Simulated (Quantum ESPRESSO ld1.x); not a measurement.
Au XLIV, configuration [Kr]. All-electron calculation, Dirac Kohn-Sham, LDA (Slater exchange, VWN5 correlation), spin-unpolarised, spherical densities, point nucleus; speed of light set to 102.777 atomic units (0.75 times the physical value, a model run). Program: ld1.x of Quantum ESPRESSO 7.5.

Normalised radial functions P(r) = r R(r) (large component), r in bohr:

r,3p1/2,3d3/2
0.001472,0.2037,0.0006
0.002109,0.2703,0.0012
0.003023,0.3630,0.0027
0.004299,0.4894,0.0058
0.006161,0.6675,0.0129
0.008831,0.9047,0.0290
0.01266,1.1939,0.0657
0.01814,1.4832,0.1465
0.02601,1.6336,0.3157
0.03727,1.3969,0.6398
0.05343,0.5106,1.1775
0.07658,-0.9860,1.8820
0.1098,-2.3911,2.4639
0.1573,-2.6567,2.4471
0.2237,-1.6762,1.6857
0.3206,-0.5364,0.6853
0.4596,-0.0703,0.1331
0.6587,-0.0027,0.0090
0.9442,0.0000,0.0001

3p1/2: eigenvalue -5664.7 eV, 1 radial node at r = 0.0611 bohr, <r> = 0.153 bohr, 90 % of the charge inside 0.233 bohr. 3d3/2: eigenvalue -4286.7 eV, 0 radial nodes, <r> = 0.158 bohr, 90 % of the charge inside 0.247 bohr.

Time and hardware: the run behind this took 0.61 s of wall time on one thread (processor not recorded).
